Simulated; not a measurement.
Reaction (substitution at a C–Si bond): `C[SiH2][GeH2][SH]` + `[SH][Mg][SH]` → `C[S][Mg][SH]` + `[SiH3][GeH2][SH]`

Computed with an electronic-structure code on PBE0-D4/def2-TZVP structures; ΔE is electronic, products minus reactants. CCSD(T)/CBS adds triple-zeta CCSD(T) − MP2 to the extrapolated MP2 energy (def2 sets, frozen cores). DFT in def2-TZVPP. B3LYP here is the variant with VWN-RPA as its local correlation; programs differ in this. For Ge, Mg outer-core shells are correlated without core-valence functions, which leaves a few kJ/mol of doubt a bond. Scalar relativity is left out up to krypton. Each species was taken in one conformer, which may not be the lowest.

Question: Is it downhill or uphill in electronic energy at CCSD(T)/CBS, and by how much? (Estimate.)

Answer: Computed: Uphill: ΔE = +0.79 eV.

Question: What do these levels give: PBE-D4, r2SCAN-D4, ωB97M-V, PBE0, B3LYP, HF/def2-TZVPP, SCS-MP2/def2-TZVPP, CCSD(T)/def2-TZVPP, HF/def2-QZVPP, MP2/def2-QZVPP, SCS-MP2/def2-QZVPP, MP2/CBS(def2)? (Best estimate.)

Answer: The calculation gave: PBE-D4 0.77, r2SCAN-D4 0.82, ωB97M-V 0.81, PBE0 0.77, B3LYP 0.74, HF/def2-TZVPP 0.73, SCS-MP2/def2-TZVPP 0.77, CCSD(T)/def2-TZVPP 0.80, HF/def2-QZVPP 0.72, MP2/def2-QZVPP 0.81, SCS-MP2/def2-QZVPP 0.77, MP2/CBS(def2) 0.81 eV.

Largest T1 diagnostic among the species: 0.012.

In def2-TZVPP, CCSD(T) changes the Hartree–Fock value by +0.07 eV (the triples alone add −0.00 eV) and MP2 changes it by +0.09 eV. The D4 term adds +0.03 eV with B3LYP and +0.02 eV with PBE0; it sums over pairs of atoms, weighted by their polarisabilities, and B3LYP, whose exchange is more repulsive, gets the larger term.

Wall times of runs on species here (5 to 12 atoms): PBE-D4/def2-TZVPP single point (4 runs), 0.95 to 3.6 s each; B97M-V/def2-TZVPP single point (2 runs), 4.1 to 12 s each; PBE0-D4/def2-TZVP relaxation (4 runs), 14 s to 1.9 min each; PBE0-D4/def2-TZVP vibrational analysis (2 runs), 21 s to 2.8 min each. They ran on 2 to 4 threads of various AMD EPYC, Arm Neoverse and Intel Xeon processors. The hosts were shared with other jobs. The program was a development build.
